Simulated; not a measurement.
Problem. Rn I, 86 electrons, occupied as [Hg] 6p5 6d1 (not the ground configuration). All-electron calculation, Dirac Kohn-Sham, PBE, spin-unpolarised, spherical densities, finite nucleus; open shells are shared between the two j in proportion to 2j + 1; Fermi nuclear charge, rms radius 5.6915 fm. Program: a radial shooting solver on a logarithmic mesh with Libxc functionals. Some entries of the table are withheld. Estimate them.

orbital     occ.  eigenvalue (Ry)  <1/r> (bohr^-1)  <r^2> (bohr^2)
1s1/2          2              (1)            109.2       0.0003154
2s1/2          2        -1315.554            27.24        0.004698
2p1/2          2        -1266.457            27.20        0.003278
2p3/2          4        -1064.303            21.08        0.004452
3s1/2          2        -322.8576            9.968         0.03039
3p1/2          2        -300.4183            9.882         0.02747
3p3/2          4        -254.6977            8.274         0.03371
3d3/2          4        -218.0100            8.175         0.02553
3d5/2          6        -208.4367            7.830         0.02721
4s1/2          2        -77.22239            4.253          0.1436
4p1/2          2        -67.30030            4.144          0.1446
4p3/2          4        -55.80863            3.590          0.1742
4d3/2          4        -39.68818            3.400          0.1777
4d5/2          6        -37.54689            3.279          0.1875
4f5/2          6        -16.50670            2.975          0.1937
4f7/2          8        -15.98921            2.929          0.1992
5s1/2          2        -15.10189            1.821          0.6632
5p1/2          2        -11.50328            1.704          0.7406
5p3/2          4         -9.10192            1.501          0.9017
5d3/2          4         -3.93305            1.250             (2)
5d5/2          6         -3.60767            1.205             (3)
6s1/2          2         -1.91847           0.7079           3.818
6p1/2    1.66667         -1.05899           0.5973           5.305
6p3/2    3.33333         -0.77235           0.5168           6.913
6d3/2        0.4         -0.04890           0.1944           62.05
6d5/2        0.6         -0.04419           0.1790           71.16

Solution. 
(1) 1s1/2 eigenvalue (Ry): -7229.337
(2) 5d3/2 <r^2> (bohr^2): 1.277
(3) 5d5/2 <r^2> (bohr^2): 1.363

The run behind this took 0.35 s of wall time on one thread (processor not recorded).
